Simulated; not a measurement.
Computed with an electronic-structure code on PBE0-D4/def2-TZVP structures; ΔE is electronic, products minus reactants. CCSD(T)/CBS is the MP2 limit (def2-TZVPP, def2-QZVPP) plus CCSD(T) − MP2 in def2-TZVPP, frozen cores. This one scheme is used for every species. Functionals use def2-TZVPP. B3LYP here is the variant with VWN-RPA as its local correlation; programs differ in this. For Se outer-core shells are correlated without core-valence functions, which leaves a few kJ/mol of doubt a bond. Scalar relativity is left out up to krypton. One conformer a species, not always the lowest.

Reaction (formal exchange of groups at the Se–Al bond): `[CH3][Al]([OH])[SeH]` + `C=CCl` → `C=C(Cl)[SeH]` + `[CH3][AlH][OH]`

Question: Is it downhill or uphill in electronic energy at CCSD(T)/CBS, and by how much? (Best estimate.)

Answer: the program gave: Uphill: ΔE = +173.2 kJ/mol.

Question: What do these levels give: revPBE-D4, r2SCAN-D4, B3LYP-D4, ωB97X-V, ωB97M-V, B2PLYP, PBE-QIDH, PBE, r2SCAN, r2SCANh, SCS-MP2/def2-TZVPP, HF/def2-QZVPP? (Estimate.)

Answer: The calculation gave: revPBE-D4 159.1, r2SCAN-D4 173.7, B3LYP-D4 168.0, ωB97X-V 169.2, ωB97M-V 171.1, B2PLYP 171.0, PBE-QIDH 175.2, PBE 166.4, r2SCAN 173.9, r2SCANh 176.2, SCS-MP2/def2-TZVPP 166.3, HF/def2-QZVPP 187.4 kJ/mol.

Largest T1 diagnostic among the species: 0.011.

From BLYP to BHLYP (50 % exact exchange), in def2-TZVPP and without D4, ΔE moves by +14.0 kJ/mol. In def2-TZVPP, CCSD(T) changes the Hartree–Fock value by −18.3 kJ/mol (the triples alone add −3.5 kJ/mol) and MP2 changes it by −20.8 kJ/mol.

Wall-clock times of runs on species here (6 to 9 atoms): revPBE-D4/def2-TZVPP single point (4 runs), 0.45 to 2.8 s each; r2SCAN-D4/def2-TZVPP single point (4 runs), 0.9 to 7 s each; MP2/def2-QZVPP single point (3 runs), 18 to 31 s each; PBE0-D4/def2-TZVP vibrational analysis (4 runs), 15 s to 2.5 min each. They ran on 2 to 4 threads of Arm Neoverse V1 or Intel Xeon Platinum 8488C (where recorded). Some hosts were shared, and the program was a development build.
